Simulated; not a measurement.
Program: an electronic-structure code. Geometries: PBE0-D4/def2-TZVP. ΔE: electronic, gas phase. CBS: MP2 limit from def2 TZ/QZ plus the TZ coupled-cluster correction, frozen cores. Each species was taken in one conformer, which may not be the lowest.

Reaction (redistribution): `BN[SiH2]O` + `B[O][AlH][CH3]` → `B[O][AlH][BH2]` + `CN[SiH2]O`

| species | CCSD(T)/CBS(def2) energy (Eh) |
| --- | --- |
| `BN[SiH2]O` | -447.46614 |
| `B[O][AlH][CH3]` | -383.73557 |
| `B[O][AlH][BH2]` | -369.81639 |
| `CN[SiH2]O` | -461.28708 |

Work out ΔE.

ΔE = (-369.81639) + (-461.28708) − (-447.46614) − (-383.73557) = 0.09824 Eh = +257.9 kJ/mol.

Largest T1 diagnostic among the species: 0.014.

In def2-TZVPP, CCSD(T) changes the Hartree–Fock value by +10.5 kJ/mol (the triples alone add +2.8 kJ/mol) and MP2 changes it by +21.9 kJ/mol. Leaving LDA and LC-ωPBE aside and taking each functional with its dispersion term where it has one, the values, not all of them listed here, spread over 15.4 kJ/mol, from revPBE-D4 to r2SCAN-D4. LDA lies +10.6 kJ/mol from PBE without D4.

Wall-clock times of runs on species here (9 to 11 atoms): revPBE-D4/def2-TZVPP single point (4 runs), 1.8 to 2.5 s each; PBE0-D4/def2-TZVP vibrational analysis (4 runs), 81 s to 2.4 min each. They ran on 2 threads of Arm Neoverse V1 or Arm Neoverse V2. The hosts were shared, and the program was a development build.
